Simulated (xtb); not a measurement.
Relaxation of BH2 (intended: SMILES [BH2]; every atom displaced at random, sigma 0.40 A). Method: GFN2-xTB (xtb).

```bash
xtb start.xyz --gfn 2 --chrg 0 --uhf 1 --ohess vtight --cycles 600 --iterations 500
```

```xyz
3

B     -0.213486    -0.181836     0.062632
H      0.374607    -0.559070     0.599216
H     -0.161121     0.740907    -0.661849
```

Output:

```
   -------------------------------------------------
          |                Calculation Setup                |
           -------------------------------------------------

          program call               : xtb start.xyz --gfn 2 --chrg 0 --uhf 1 --ohess vtight --cycles 600 --iterations 500
          coordinate file            : start.xyz


           -------------------------------------------------
          |                 G F N 2 - x T B                 |
           -------------------------------------------------

        Reference                      10.1021/acs.jctc.8b01176
      * Hamiltonian:
        H0-scaling (s, p, d)           1.850000    2.230000    2.230000
        zeta-weighting                 0.500000
      * Dispersion:
        s8                             2.700000
        a1                             0.520000
        a2                             5.000000
        s9                             5.000000
      * Repulsion:
        kExp                           1.500000    1.000000
        rExp                           1.000000
      * Coulomb:
        alpha                          2.000000
        third order                    shell-resolved
        anisotropic                    true
        a3                             3.000000
        a5                             4.000000
        cn-shift                       1.200000
        cn-exp                         4.000000
        max-rad                        5.000000


          ...................................................
          :                      SETUP                      :
          :.................................................:
          :  # basis functions                   6          :
          :  # atomic orbitals                   6          :
          :  # shells                            4          :
          :  # electrons                         5          :
          :  max. iterations                   500          :
          :  Hamiltonian                  GFN2-xTB          :
          :  restarted?                      false          :
          :  GBSA solvation                  false          :
          :  PC potential                    false          :
          :  electronic temp.          300.0000000     K    :
          :  accuracy                    1.0000000          :
          :  -> integral cutoff          0.2500000E+02      :
          :  -> integral neglect         0.1000000E-07      :
          :  -> SCF convergence          0.1000000E-05 Eh   :
          :  -> wf. convergence          0.1000000E-03 e    :
          :  Broyden damping             0.4000000          :
          :  net charge                          0          :
          :  unpaired electrons                  1          :
          ...................................................

 iter      E             dE          RMSdq      gap      omega  full diag
   1     -2.1431636 -0.214316E+01  0.130E+01    0.33       0.0  T
   2     -2.1685016 -0.253379E-01  0.806E+00    0.37       1.0  T
   3     -2.1712477 -0.274611E-02  0.214E+00    0.63       1.0  T
   4     -2.1748378 -0.359008E-02  0.142E+00    0.57       1.0  T
   5     -2.1773519 -0.251413E-02  0.329E-01    0.62       1.0  T
   6     -2.1775016 -0.149730E-03  0.463E-02    0.61       1.2  T
   7     -2.1775022 -0.550641E-06  0.451E-02    0.61       1.3  T
   8     -2.1775049 -0.278478E-05  0.108E-03    0.61      53.3  T
   9     -2.1775049  0.571171E-09  0.801E-04    0.61      72.1  T
  10     -2.1775049 -0.921971E-09  0.122E-04    0.61     472.1  T

   *** convergence criteria satisfied after 10 iterations ***

         #    Occupation            Energy/Eh            Energy/eV
      -------------------------------------------------------------
         1        2.0000           -0.4941550             -13.4466
         2        2.0000           -0.4355751             -11.8526
         3        1.0000           -0.2785359              -7.5793 (HOMO)
         4        0.0000           -0.2560123              -6.9665 (LUMO)
         5                          0.3422741               9.3138
         6                          1.4498459              39.4523
      -------------------------------------------------------------
                  HL-Gap            0.0225236 Eh            0.6129 eV
             Fermi-level           -0.3121648 Eh           -8.4944 eV


         :::::::::::::::::::::::::::::::::::::::::::::::::::::
         ::                     SUMMARY                     ::
         :::::::::::::::::::::::::::::::::::::::::::::::::::::
         :: total energy              -2.053376992029 Eh    ::
         :: gradient norm              0.590687795518 Eh/a0 ::
         :: HOMO-LUMO gap              0.612898359394 eV    ::
         ::.................................................::
         :: SCC energy                -2.177504946230 Eh    ::
         :: -> isotropic ES            0.014433572420 Eh    ::
[...]
           -------------------------------------------------
step length          :   0.00500
SCC accuracy         :   0.30000
Hessian scale factor :   1.00000
frozen atoms in %    :   0.00000    0
RMS gradient         :   0.00001

writing file <hessian>.

 projected vibrational frequencies (cm⁻¹)
eigval :       -0.00    -0.00    -0.00     0.00     0.00     0.00
eigval :      872.14  2690.47  2774.64
           -------------------------------------------------
          |                Property Printout                |
           -------------------------------------------------

    * Orbital Energies and Occupations

         #    Occupation            Energy/Eh            Energy/eV
      -------------------------------------------------------------
         1        2.0000           -0.4836300             -13.1602
         2        2.0000           -0.4388982             -11.9430
         3        1.0000           -0.2918399              -7.9414 (HOMO)
         4        0.0000           -0.2642683              -7.1911 (LUMO)
         5                          0.3300848               8.9821
         6                          0.4048342              11.0161
      -------------------------------------------------------------
                  HL-Gap            0.0275716 Eh            0.7503 eV
             Fermi-level           -0.3217116 Eh           -8.7542 eV

     #   Z          covCN         q      C6AA      α(0)
     1   5 B        1.884     0.192    38.059    12.990
     2   1 H        0.942    -0.096     5.417     3.638
     3   1 H        0.942    -0.096     5.417     3.639

 Mol. C6AA /au·bohr⁶  :        115.960109
 Mol. C8AA /au·bohr⁸  :       3012.614622
 Mol. α(0) /au        :         20.266632


Wiberg/Mayer (AO) data.
largest (>0.10) Wiberg bond orders for each atom

 ---------------------------------------------------------------------------
     #   Z sym  total        # sym  WBO       # sym  WBO       # sym  WBO
 ---------------------------------------------------------------------------
     1   5 B    1.978 --     2 H    0.989     3 H    0.989
     2   1 H    0.991 --     1 B    0.989
     3   1 H    0.991 --     1 B    0.989
 ---------------------------------------------------------------------------

Topologies differ in total number of bonds
Writing topology from bond orders to xtbtopo.mol

molecular dipole:
                 x           y           z       tot (Debye)
 q only:       -0.166      -0.078      -0.003
   full:        0.012       0.006       0.000       0.035
molecular quadrupole (traceless):
                xx          xy          yy          xz          yz          zz
 q only:        0.310       0.266      -0.154      -0.228       0.508      -0.156
  q+dip:       -0.051      -0.054       0.053       0.155      -0.333      -0.002
   full:       -0.333      -0.213      -0.027      -0.560       1.167       0.360

           -------------------------------------------------
          |                Geometry Summary                 |
           -------------------------------------------------

      molecular mass/u    :       12.8269095
   center of mass at/Å    :       -0.2329650      -0.1091662      -0.0037312
  moments of inertia/u·Å² :        0.4333062E+00   0.2195104E+01   0.2628411E+01
rotational constants/cm⁻¹ :        0.3890467E+02   0.7679649E+01   0.6413622E+01

 * 2 selected distances

     #   Z          #   Z                                           value/Å
Molecule has the following symmetry elements: (C2) 2*(sigma)
It seems to be the C2v point group
     1   5 B        2   1 H                                       1.1592762 (min)
     1   5 B        3   1 H                                       1.1592852 (max)

 * 1 distinct bonds (by element types)

   Z      Z             #   av. dist./Å        max./Å        min./Å
   1 H    5 B           2     1.1592807     1.1592852     1.1592762

           -------------------------------------------------
          |               Frequency Printout                |
           -------------------------------------------------
 projected vibrational frequencies (cm⁻¹)
eigval :       -0.00    -0.00    -0.00     0.00     0.00     0.00
eigval :      872.14  2690.47  2774.64
 reduced masses (amu)
   1:  3.68   2:  8.51   3:  3.91   4:  8.54   5:  6.85   6:  1.14   7:  2.26   8:  1.29
   9:  2.29
 IR intensities (km·mol⁻¹)
   1:  0.03   2:  0.04   3:  0.02   4:  0.00   5:  0.01   6:  0.02   7: 32.34   8:  6.17
   9:144.60
 Raman intensities (Ä⁴*amu⁻¹)
   1:  0.00   2:  0.00   3:  0.00   4:  0.00   5:  0.00   6:  0.00   7:  0.00   8:  0.00
   9:  0.00
 output can be read by thermo (or use thermo option).
 writing <g98.out> molden fake output.
 recommended (thermochemical) frequency scaling factor: 1.0
           -------------------------------------------------
          |             Thermodynamic Functions             |
           -------------------------------------------------

c2v symmetry found (for desy threshold:  0.10E+00) used in thermo

          ...................................................
          :                      SETUP                      :
          :.................................................:
          :  # frequencies                           3      :
          :  # imaginary freq.                       0      :
          :  linear?                             false      :
          :  only rotor calc.                    false      :
          :  symmetry                              c2v      :
          :  rotational number                       2      :
          :  scaling factor                  1.0000000      :
          :  rotor cutoff                   50.0000000 cm⁻¹ :
          :  imag. cutoff                  -20.0000000 cm⁻¹ :
          :.................................................:

    mode    ω/cm⁻¹     T·S(HO)/kcal·mol⁻¹    T·S(FR)/kcal·mol⁻¹   T·S(vib)
   ------------------------------------------------------------------------
   ------------------------------------------------------------------------

   temp. (K)  partition function   enthalpy   heat capacity  entropy
                                   cal/mol     cal/K/mol   cal/K/mol   J/K/mol
 298.15  VIB   1.02                   37.659      0.541      0.156
         ROT   60.4                  888.752      2.981     11.130
         INT   61.3                  926.412      3.521     11.286
         TR   0.444E+26             1481.254      4.968     33.581
         TOT                        2407.6656     8.4896    44.8678   187.7269

       T/K    H(0)-H(T)+PV         H(T)/Eh          T*S/Eh         G(T)/Eh
   ------------------------------------------------------------------------
    298.15    0.383686E-02    0.182742E-01    0.213181E-01   -0.304394E-02
   ------------------------------------------------------------------------

         :::::::::::::::::::::::::::::::::::::::::::::::::::::
         ::                  THERMODYNAMIC                  ::
         :::::::::::::::::::::::::::::::::::::::::::::::::::::
         :: total free energy          -2.133035412834 Eh   ::
         ::.................................................::
         :: total energy               -2.129991477361 Eh   ::
         :: zero point energy           0.014437348142 Eh   ::
         :: G(RRHO) w/o ZPVE           -0.017481283615 Eh   ::
         :: G(RRHO) contrib.           -0.003043935473 Eh   ::
         :::::::::::::::::::::::::::::::::::::::::::::::::::::

optimized geometry written to: xtbopt.xyz


           -------------------------------------------------
          | TOTAL ENERGY               -2.129991477361 Eh   |
          | TOTAL ENTHALPY             -2.111717269909 Eh   |
          | TOTAL FREE ENERGY          -2.133035412834 Eh   |
          | GRADIENT NORM               0.000007416528 Eh/α |
          | HOMO-LUMO GAP               0.750260481535 eV   |
           -------------------------------------------------
```

Outcome: the intended bonds are there; minimum. This xTB method has no spin polarisation; the multiplicity only sets the occupations. Bonds are judged by distance (1.2 times the sum of covalent radii, 1.32 for bridging hydrogen, 1.5 where pieces are held stiffly; atoms across a flat four-ring of two O, N, S or halogen bridges, and doubly bridged s-block atoms, are not joined).
